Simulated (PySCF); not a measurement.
Order these species by their calculated properties.

Each SMILES stands for a single optimised conformer of the isolated species, non-relativistic unless stated; the electronic structure was computed with PySCF and density fitting.

The conformers computed, where there is a choice (atom-mapped SMILES and torsion angles):
- `[CH2:1]=[N:2][c:3]1[cH:4][cH:5][cH:6][cH:7][c:8]1[C:9]#[N:10]`: C1–N2–C3–C4 -131°
- `[CH3:1][CH2:2][CH2:3][C@@H:4]1[CH2:5][CH2:6][SiH2:7]1`: C1–C2–C3–C4 -178°, C2–C3–C4–C5 -67°
- `[O:1]=[C:2]1[CH2:3][CH:4]=[C:5]1[C:6]([F:7])=[C:8]([F:9])[F:10]`: C4–C5–C6–F7 0°
- `[CH2:1]=[CH:2][P:3]([CH3:4])[CH2:5][SiH3:6]`: C1–C2–P3–C4 -33°, C2–P3–C5–Si6 55°
- `[O:1]=[S:2](=[O:3])([Cl:4])[c:5]1[cH:6][cH:7][c:8]([Cl:9])[s:10]1`: O1–S2–C5–C6 156°

(1) Rank by lowest singlet excitation, lowest first (TDDFT PBE0/def2-SVPD at GFN2-xTB geometries).
A. `C=CP(C)C[SiH3]`
B. `CCC[C@@H]1CC[SiH2]1`
C. `O=C1CC=C1C(F)=C(F)F`
D. `C=NC1=CC=CC=C1C#N`
E. `O=S(=O)(Cl)c1ccc(Cl)s1`

(2) Rank by lowest triplet excitation (Tamm–Dancoff), lowest first (TDA PBE0/def2-SVPD at GFN2-xTB geometries).
A. `C#CC1=NC(F)=C(C)C=N1`
B. `CCC[C@@H]1CC[SiH2]1`
C. `O=S(=O)(Cl)c1ccc(Cl)s1`
D. `C=CP(C)C[SiH3]`
E. `O=C1CC=C1C(F)=C(F)F`

(3) Rank by electronic spatial extent ⟨r²⟩ about the centre of nuclear charge, highest first (PBE0/def2-SVPD at GFN2-xTB geometries).
A. `O=C1CC=C1C(F)=C(F)F`
B. `C#Cc1ncc(C)c(F)n1`
C. `O=S(=O)(Cl)c1ccc(Cl)s1`
D. `C=CP(C)C[SiH3]`
E. `C=NC1=CC=CC=C1C#N`

(4) Give the two extremes of that set in Å².

(5) Rank by HOMO–LUMO gap, lowest first (PBE0/def2-SVPD at GFN2-xTB geometries).
A. `C#Cc1ncc(C)c(F)n1`
B. `C=CP(C)C[SiH3]`
C. `O=C1CC=C1C(F)=C(F)F`
D. `CCC[C@@H]1CC[SiH2]1`
E. `O=S(=O)(Cl)c1ccc(Cl)s1`

(6) Rank by static isotropic polarisability, lowest first (PBE0/def2-SVPD at GFN2-xTB geometries).
A. `C=CP(C)C[SiH3]`
B. `O=S(=O)(Cl)c1ccc(Cl)s1`
C. `C=NC1=CC=CC=C1C#N`
D. `O=C1CC=C1C(F)=C(F)F`

(7) By how much do the two ends of that ranking differ?

(8) Rank by dipole moment, lowest first (PBE0/def2-SVPD at GFN2-xTB geometries).
A. `C=CP(C)C[SiH3]`
B. `CCC[C@@H]1CC[SiH2]1`
C. `C=Nc1ccccc1C#N`
D. `O=C1CC=C1C(F)=C(F)F`
E. `C#Cc1ncc(C)c(F)n1`
F. `O=S(Cl)(=O)c1sc(cc1)Cl`

(9) Give the two extremes of that set in atomic units.

## Answers

(1) C (3.94 eV), D (4.07 eV), E (4.60 eV), A (5.10 eV), B (6.51 eV).

(2) E (2.86 eV), C (3.24 eV), A (3.56 eV), D (3.83 eV), B (5.79 eV).

(3) C (2708 bohr²), B (1472 bohr²), A (1438 bohr²), E (1311 bohr²), D (1044 bohr²).

(4) `C=CP(C)C[SiH3]`: 292 Å²; `O=S(=O)(Cl)c1ccc(Cl)s1`: 758 Å².

(5) C (5.22 eV), E (5.33 eV), A (5.80 eV), B (5.99 eV), D (7.63 eV).

(6) D (77.7 au), A (103.0 au), C (105.1 au), B (120.0 au).

(7) By 42.3 au, between `O=S(=O)(Cl)c1ccc(Cl)s1` and `O=C1CC=C1C(F)=C(F)F`.

(8) B (0.33 D), A (0.64 D), E (2.43 D), D (3.16 D), C (3.73 D), F (4.24 D).

(9) `CCC[C@@H]1CC[SiH2]1`: 0.13 au; `O=S(=O)(Cl)c1ccc(Cl)s1`: 1.67 au.

Run times: 6 timed runs behind this (TDDFT PBE0/def2-SVPD; inputs of 12 to 21 atoms) took 35 s to 2.3 min of wall time each (median 64 s), on one thread of Arm Neoverse V1 or Intel Xeon at 2.7 GHz (where recorded). Some hosts were shared, so the times are rough.
